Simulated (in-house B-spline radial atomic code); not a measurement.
Radial electron density of the radium ion Ra⁴⁸⁺, [Kr] 4d4. Level of theory: Dirac-Kohn-Sham RPBE, spherical fractional occupations, Fermi nucleus of rms radius 5.7211 fm; calculated with an all-electron radial atomic-structure program (B-spline basis).

Columns: r (bohr), 4πr²n(r) (electrons per bohr), bar.

```
0.000327    3.564 #
0.000392    4.697 #
0.000471    6.183 ##
0.000565    8.082 ##
0.000677     10.5 ###
0.000812    13.59 ####
0.000975    17.53 #####
 0.00117    22.44 ######
  0.0014    28.41 #######
 0.00168     35.8 #########
 0.00202    44.75 ############
 0.00242    55.04 ##############
  0.0029    66.76 ##################
 0.00348    79.74 #####################
 0.00418    93.42 #########################
 0.00501    106.7 ############################
 0.00601    118.6 ###############################
 0.00721    127.7 ##################################
 0.00865    132.8 ###################################
  0.0104    133.1 ###################################
  0.0125      129 ##################################
  0.0149    123.1 ################################
  0.0179    118.3 ###############################
  0.0215    119.3 ###############################
  0.0258    128.6 ##################################
  0.0309    144.6 ######################################
  0.0371    160.8 ##########################################
  0.0445    167.6 ############################################
  0.0534    159.8 ##########################################
  0.0641    142.2 #####################################
  0.0768    130.1 ##################################
  0.0922    134.8 ###################################
   0.111    149.9 #######################################
   0.133    150.8 ########################################
   0.159      124 #################################
   0.191    83.39 ######################
   0.229    59.39 ################
   0.275       57 ###############
    0.33       54 ##############
   0.395    36.97 ##########
   0.474    16.15 ####
   0.569    4.258 #
   0.682   0.6459 
   0.819  0.04924 
   0.982  0.00177 
    1.18 2.409e-05
```

On this grid the curve has 3 maxima, near 0.0104, 0.0445, 0.133 bohr.

The 4d3/2 radial function P(r) = rR(r), positive near the nucleus, with its small component Q(r) (sign convention: Q ≈ (P' + κP/r)/2c):

| r (bohr) | P | Q |
| --- | --- | --- |
| 0.00348 | 0.002405 | 0.006592 |
| 0.00501 | 0.005673 | 0.01246 |
| 0.00721 | 0.01352 | 0.02297 |
| 0.0104 | 0.03241 | 0.0411 |
| 0.0149 | 0.0752 | 0.06933 |
| 0.0215 | 0.1707 | 0.11 |
| 0.0309 | 0.3591 | 0.1565 |
| 0.0445 | 0.6798 | 0.1901 |
| 0.0641 | 1.082 | 0.1769 |
| 0.0922 | 1.282 | 0.09285 |
| 0.133 | 0.7666 | -0.03347 |
| 0.191 | -0.6156 | -0.1069 |
| 0.275 | -1.887 | -0.07398 |
| 0.395 | -1.7 | -0.007956 |
| 0.569 | -0.6152 | 0.008559 |
| 0.819 | -0.07251 | 0.001873 |

The run behind this took 0.84 s (wall time) on one thread (processor not recorded).
